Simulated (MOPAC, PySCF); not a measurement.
C$_{9}$H$_{9}$B$_{2}$N, SMILES `Bc1cc(B)c2cccnc2c1`, neutral singlet in the gas phase. 

Z-matrix (Å, degrees):
```
C
C 1 1.4231
C 2 1.3861 1 119.52
H 2 1.0989 3 121.06 1 180.00
H 3 1.1005 2 121.00 4 0.00
C 3 1.4237 5 119.86 2 180.00
N 6 1.3222 3 123.69 5 179.99
C 7 1.3685 6 117.74 3 0.00
H 6 1.1056 7 116.70 8 -179.99
C 8 1.4235 7 117.48 6 -180.00
H 10 1.1012 8 116.68 7 -0.01
C 10 1.4039 11 121.01 8 180.00
C 12 1.4318 10 117.26 11 -179.98
H 13 1.1019 12 117.96 10 179.98
C 13 1.4037 14 118.12 12 179.98
B 15 1.5428 13 118.13 14 -0.03
H 16 1.2165 15 123.07 13 -179.90
H 16 1.2167 17 118.31 4 179.87
B 12 1.5460 10 120.93 11 0.01
H 19 1.2169 12 119.98 10 -0.04
H 19 1.2172 20 119.79 12 -180.00
```
Charge 0, multiplicity 1.

All levels are single points at this geometry (PBE-D3(BJ)/def2-SVP); Pople sets use spherical d functions. Orbital energies aren't observables, and empty levels follow the basis.

B3LYP/6-31G* in PySCF gives dipole (D) = 2.07.

### Question
Estimate the dipole (D) from each of these levels: PBE-D3(BJ)/def2-TZVP in PySCF; B3LYP/3-21G in PySCF; B3LYP/6-311+G** in PySCF; HF/3-21G in PySCF; AM1 in MOPAC; PM3 in MOPAC; PM6 in MOPAC; PM7 in MOPAC.

### Answer

```json
[
 {"level": "PBE-D3(BJ)/def2-TZVP in PySCF", "dipole (D)": "2.23"},
 {"level": "B3LYP/3-21G in PySCF", "dipole (D)": "2.09"},
 {"level": "B3LYP/6-311+G** in PySCF", "dipole (D)": "2.11"},
 {"level": "HF/3-21G in PySCF", "dipole (D)": "1.91"},
 {"level": "AM1 in MOPAC", "dipole (D)": "1.37"},
 {"level": "PM3 in MOPAC", "dipole (D)": "1.77"},
 {"level": "PM6 in MOPAC", "dipole (D)": "1.57"},
 {"level": "PM7 in MOPAC", "dipole (D)": "1.73"}
]
```
